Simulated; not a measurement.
Reactions of `C[N]([SiH3])[AlH][F]`.

Isolated molecules relaxed with PBE0-D4/def2-TZVP; ΔE leaves out vibrations. CCSD(T)/CBS is the MP2 limit (def2-TZVPP, def2-QZVPP) plus CCSD(T) − MP2 in def2-TZVPP, frozen cores. This one scheme is used for every species. DFT in def2-TZVPP. Elements past krypton have def2 core potentials. For Ge, Se, Sn outer-core shells are correlated without core-valence functions, which leaves a few kJ/mol of doubt a bond. Scalar relativity is left out up to krypton. One conformer a species, not always the lowest.

```tsv
reaction	MP2/CBS(def2) (kcal/mol)	r2SCAN-D4 (kcal/mol)	B2PLYP (kcal/mol)	PBE0-D4 (kcal/mol)	CCSD(T)/CBS(def2) (kcal/mol)
`C[N]([SiH3])[AlH][F]` + `CN[SiH2]F` → `F[SiH2]N[SiH3]` + `C[N](C)[AlH][F]`	-3.6	-3.7	-3.6	-3.3	-3.5
`C[N]([SiH3])[AlH][F]` + `OB([SiH3])O[SiH3]` → `O[B](O[SiH3])[AlH][F]` + `CN([SiH3])[SiH3]`	15.8	16.9	16.0	15.8	15.8
`C[N]([SiH3])[AlH][F]` + `C[SeH]` → `C[Se][AlH][F]` + `CN[SiH3]`	-4.4	-4.2	-3.7	-5.5	-4.1
`C[N]([SiH3])[AlH][F]` + `BC([SiH3])B[SiH3]` → `[BH2][AlH][N](C)[SiH3]` + `FC([SiH3])B[SiH3]`	96.0	87.8	88.3	85.7	90.0
`C[N]([SiH3])[AlH][F]` + CH₃SH → `C[S][AlH][F]` + `CN[SiH3]`	-2.0	-2.6	-1.9	-3.5	-1.9
`C[N]([SiH3])[AlH][F]` + `COC` → `CO[CH2][AlH][F]` + `CN[SiH3]`	30.9	29.4	29.6	27.9	29.9
`C[N]([SiH3])[AlH][F]` + `C[O][Sn][OH]` → `C[O][Sn][O]C` + `[F][AlH][NH][SiH3]`	4.5	3.5	2.8	3.9	3.8
`C[N]([SiH3])[AlH][F]` + `BN[SiH2]Cl` → `BN([SiH3])[SiH2]Cl` + `C[NH][AlH][F]`	1.9	2.7	2.6	2.3	2.0
`C[N]([SiH3])[AlH][F]` + `N[CH2][GeH3]` → `[SiH3]N[CH2][GeH3]` + `C[NH][AlH][F]`	1.1	0.8	0.3	0.7	1.1
`C[N]([SiH3])[AlH][F]` + `C[O][Al]([OH])[F]` → `C[O][Al]([F])[O][SiH3]` + `C[NH][AlH][F]`	-13.2	-13.8	-15.1	-12.9	-13.7
```

Largest T1 diagnostic: 0.017, for `C[O][Sn][OH]`.

Wall-clock times of runs on species here (6 to 15 atoms): PBE0-D4/def2-TZVPP single point (27 runs), 0.35 to 5.5 s each on 2 to 4 threads, plus one NVIDIA H100 GPU for one of the runs; PBE0-D4/def2-TZVP vibrational analysis (20 runs), 7.5 s to 4 min each on 2 to 4 threads, plus one NVIDIA H100 GPU for one of the runs. They ran on various AMD EPYC, Arm Neoverse and Intel Xeon processors (where recorded). Some hosts and some GPUs were shared, so the times are rough. The program was a development build.
